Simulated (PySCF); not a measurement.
**MP2, SCS-MP2 and SOS-MP2 from spin components**

System: acetaldehyde (C2H4O), singlet, geometry from GFN2-xTB. Level: MP2/def2-SV(P) (PySCF). Sums are taken with unrounded values, so a last digit can differ.

Input for PySCF:
```python
from pyscf import gto, scf, mp

mol = gto.M(
    atom='''
O     1.206726    0.366445    0.006425
C     0.012482    0.452287    0.003270
H    -0.488522    1.441926    0.008759
C    -0.943930   -0.697041   -0.007958
H    -0.410360   -1.643669   -0.013036
H    -1.585889   -0.636922    0.869088
H    -1.580345   -0.624370   -0.888089
''',
    basis='def2-sv(p)',
    charge=0,
    spin=0,
    verbose=4,
)

mf = scf.RHF(mol)
mf.kernel()

pt = mp.MP2(mf, frozen=3)
pt.kernel()
print('E(MP2) = %.10f' % pt.e_tot)
```

It gave an SCF energy of -152.788524 Eh, a same-spin correlation energy of -0.107681 Eh and an opposite-spin one of -0.320179 Eh.

Q: Work out the MP2, SCS-MP2 (6/5 and 1/3) and SOS-MP2 (1.3 and 0) correlation and total energies.

A: MP2: -0.320179 + (-0.107681) = -0.427861 Eh, total -153.216385 Eh, as the program printed. SCS-MP2: 1.2 × (-0.320179) + (-0.107681)/3 = -0.420109 Eh, total -153.208633 Eh. SOS-MP2: 1.3 × (-0.320179) = -0.416233 Eh, total -153.204757 Eh. Opposite spins carry 75 % of the MP2 correlation; same-spin pairs are already kept apart by exchange.
